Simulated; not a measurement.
Reaction (atomization): `CO[SiH](F)[Se]C` → 2 C• + F• + 7 H• + O• + Se• + Si•

Program: an electronic-structure code. Geometries: PBE0-D4/def2-TZVP. ΔE: electronic, gas phase. CCSD(T)/CBS adds triple-zeta CCSD(T) − MP2 to the extrapolated MP2 energy (def2 sets, frozen cores). This one scheme is used for every species, atoms too. DFT in def2-TZVPP. No spin–orbit coupling; open shells (•) take unrestricted orbitals. Spin–orbit coupling would lower the free atoms: a little for C, F, O, Si; clearly for Se. Bonds to Se are less sure, by a few kJ/mol each and by 10 to 20 or more in all where they break to atoms, as the def2 sets lack core-valence functions. Scalar relativity is left out up to krypton. Each species was taken in one conformer, which may not be the lowest.

CCSD(T)/CBS gives +4895.0 kJ/mol.

**Question.** Another level gave +4879.9 kJ/mol. Which?
A. r2SCAN-D4/def2-TZVPP
B. PBE0-D4/def2-TZVPP
C. r2SCAN/def2-TZVPP
D. PBE-D4/def2-TZVPP

**Answer.** C. r2SCAN 4879.9, PBE-D4 4943.3, r2SCAN-D4 4887.5, PBE0-D4 4860.1 kJ/mol.

Largest T1 diagnostic among the species: 0.012.

In def2-TZVPP, CCSD(T) changes the Hartree–Fock value by +1188.0 kJ/mol (the triples alone add +69.8 kJ/mol) and MP2 changes it by +1276.0 kJ/mol; breaking electron pairs costs correlation energy, which Hartree–Fock lacks. The D4 term adds +49.8 kJ/mol with B3LYP and +26.3 kJ/mol with PBE0; it sums over pairs of atoms, weighted by their polarisabilities, and B3LYP, whose exchange is more repulsive, gets the larger term. From PBE to PBE0 (25 % exact exchange), in def2-TZVPP and without D4, ΔE moves by −78.7 kJ/mol: exact exchange takes away binding that semilocal exchange gives to molecules.

B3LYP here is the variant with VWN-RPA as its local correlation; programs differ in this.

For atomizations the MP2-based limit and the directly extrapolated one differ by several kJ/mol either way, and by 10 to 25 for some Ge, Se and Sn compounds, so smaller differences from it don't rank the levels.

Wall times of runs on species here (13 atoms): PBE0-D4/def2-TZVPP single point, 2.4 s; PBE-D4/def2-TZVPP single point, 2.6 s; r2SCAN-D4/def2-TZVPP single point, 2.7 s; CCSD(T)/def2-TZVPP single point, 12 s; PBE0-D4/def2-TZVP relaxation, 1.7 min. They ran on one NVIDIA H100 GPU, with 2 threads of AMD EPYC 7R13. The hosts and some GPUs were shared, so the times are rough. The program was a development build.
